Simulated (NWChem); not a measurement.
```
                   SMILES          formula       geometry optimised at
-  ----------------------  ---------------  --------------------------
A                  C[Si]C  C2H6Si, singlet  B3LYP/6-31G* (spherical d)
B                 COB(O)F          CH4BFO2               PBE0/def2-SVP
C               [Si](F)Cl   SiClF, singlet         PBE-D3(BJ)/def2-SVP
D  [Si@@H]([SiH2]Cl)(Cl)O        Si2H4OCl2  B3LYP/6-31G* (spherical d)
```

Q: Rank by static isotropic polarisability, lowest first, as NWChem gives it at B3LYP/6-31+G*. Flexible species stand in one conformer each, which need not be the lowest.

A: B (32.4 bohr³), C (38.9 bohr³), A (58.7 bohr³), D (77.1 bohr³)
